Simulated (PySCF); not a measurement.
Spectrum to structure. Computed with PySCF 2.14.0, density-fitted response routines, TDDFT PBE0/def2-SVPD, vertical, gas phase, core orbitals frozen in the response. Geometries: GFN2-xTB, one conformer each.

```json
{"state": "S1", "E (eV)": "4.92", "λ (nm)": "252.2", "f": "0.0037"}
{"state": "S2", "E (eV)": "5.45", "λ (nm)": "227.6", "f": "0.189"}
{"state": "S3", "E (eV)": "6.10", "λ (nm)": "203.4", "f": "0.220"}
{"state": "S4", "E (eV)": "6.82", "λ (nm)": "181.9", "f": "0.0001"}
{"state": "S5", "E (eV)": "6.89", "λ (nm)": "179.9", "f": "0.024"}
{"state": "S6", "E (eV)": "6.98", "λ (nm)": "177.5", "f": "0.0050"}
{"state": "S7", "E (eV)": "7.28", "λ (nm)": "170.3", "f": "0.0096"}
{"state": "S8", "E (eV)": "7.38", "λ (nm)": "168.1", "f": "0.0032"}
```

Triplets computed (Tamm–Dancoff): 3.67, 4.20, 4.31 eV.

Orbital energies (eV): HOMO-3 -9.74, HOMO-2 -8.04, HOMO-1 -7.69, HOMO -7.39, LUMO -1.25, LUMO+1 0.64, LUMO+2 0.88.

Problem. Which candidate is it?
A. `C=C(C)C#CC(C)=O`
B. `C/N=C/C#CC(C)=O`
C. `C=C/C(=C/C)C(Cl)Cl`
D. `C=Cn1ccnn1`
E. `[SiH]1(N=C)CCC1`

Solution. D. Its S1 lies at 4.92 eV; the nearest of the others has S1 at 5.22 eV. S1 is HOMO-1→LUMO (98%). Löwdin shares by element: HOMO carbon 56% or more, nitrogen 14% or more (atoms not listed hold the other 30%); LUMO carbon 49% or more, nitrogen 15% or more (atoms not listed hold the other 36%). At the same level the other candidates give, for their lowest levels:
- `C=C(C)C#CC(C)=O`: 3.75 eV (f 0.000); 4.48 eV (f 0.000); 4.84 eV (f 0.425); 6.36 eV (f 0.001); 6.48 eV (f 0.001); T1 3.02 eV; HOMO -7.45, LUMO -2.10 eV
- `C=C/C(=C/C)C(Cl)Cl`: 5.22 eV (f 0.331); 5.60 eV (f 0.004); 5.93 eV (f 0.000); 6.08 eV (f 0.154); 6.22 eV (f 0.118); T1 2.99 eV; HOMO -6.88, LUMO -1.33 eV
- `C/N=C/C#CC(C)=O`: 3.89 eV (f 0.002); 4.23 eV (f 0.001); 4.61 eV (f 0.038); 5.16 eV (f 0.015); 5.32 eV (f 0.015); T1 3.30 eV; HOMO -7.80, LUMO -2.08 eV
- `C=N[SiH]1CCC1`: 3.96 eV (f 0.000); 5.69 eV (f 0.004); 5.70 eV (f 0.168); 6.45 eV (f 0.041); 6.66 eV (f 0.003); T1 3.34 eV; HOMO -7.04, LUMO -1.04 eV

The values belong to the conformer `[CH2:1]=[CH:2][n:3]1[cH:4][cH:5][n:6][n:7]1`: C1–C2–N3–C4 180°.

Timing: 5 timed runs behind this (TDDFT PBE0/def2-SVPD; inputs of 12 to 16 atoms) needed 23 to 51 s of wall time each (median 49 s), on one thread of Arm Neoverse V2 or Intel Xeon Platinum 8375C (where recorded). Some hosts were shared, so the times are rough.
